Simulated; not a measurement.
Gas-phase electronic energies from the program, PBE0-D4/def2-TZVP geometries. CCSD(T)/CBS is the MP2 limit (def2-TZVPP, def2-QZVPP) plus CCSD(T) − MP2 in def2-TZVPP, frozen cores. This one scheme is used for every species. DFT in def2-TZVPP. One conformer a species, not always the lowest.

Consider the formal exchange of groups at a B–N bond: `NB1O[SiH2]1` + CH₄ → `CB1O[SiH2]1` + NH₃.

```tsv
level	ΔE (kJ/mol)
ωB97M-V	100.5
r2SCANh	102.5
```

Q: What does CCSD(T)/CBS give? (Estimate.)

A: the program gave: +96.4 kJ/mol. The listed levels differ from it by 4.1, 6.1 kJ/mol.

Largest T1 diagnostic among the species: 0.015.

In def2-TZVPP, CCSD(T) changes the Hartree–Fock value by −10.4 kJ/mol (the triples alone add −1.2 kJ/mol) and MP2 changes it by −8.0 kJ/mol. At CCSD(T), def2-SVP lies +13.1 kJ/mol from the extrapolated value and def2-TZVPP +1.2 kJ/mol.

CCSD(T)/CBS has its own doubt, a few kJ/mol and more with outer-core shells, so smaller differences from it don't rank the levels.

Wall-clock times of runs on species here: PBE0-D4/def2-TZVP vibrational analysis (4 runs), 1.7 to 90 s each. They ran on 2 threads of AMD EPYC 7R13 or Arm Neoverse V2 (where recorded). Some shared hosts; development build.
